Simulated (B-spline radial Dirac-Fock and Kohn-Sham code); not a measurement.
# Auger decay of the 3d5/2 hole in Cm

System: neutral curium, configuration [Rn] 5f9 6d1 (not the ground configuration).

Calculated with a radial finite-basis atomic code, using independent-particle rates on relativistic LDA orbitals of the hole state (multipoles up to L = 3, Coulomb Auger matrix elements, transition energies from Dirac-Fock). Kinetic energies are configuration averages from the vacuum level; the two-hole energies are estimated from single-hole states.

| transition | kinetic energy (eV) | width (meV) | share (%) |
| --- | --- | --- | --- |
| M5-N1N5 | 1424.4 | 123 | 3.1 |
| M5-N2N5 | 1605.3 | 124 | 3.1 |
| M5-N3N5 | 1906.1 | 176 | 4.5 |
| M5-N4N5 | 2191.1 | 256 | 6.5 |
| M5-N5N5 | 2245.8 | 280 | 7.1 |
| M5-N4N7 | 2586.6 | 157 | 4.0 |
| M5-N5N6 | 2626.7 | 244 | 6.2 |
| M5-N5N7 | 2643.3 | 397 | 10.0 |
| M5-N6N7 | 3021.4 | 704 | 17.8 |
| M5-N7N7 | 3036.6 | 480 | 12.1 |

The listed channels hold 74 % of the non-radiative rate. Summed by principal shells, of 3.95 eV in all: MNN 80.9 %, MNO 17.3 %, MOO 1.0 %, MNP 0.7 %.
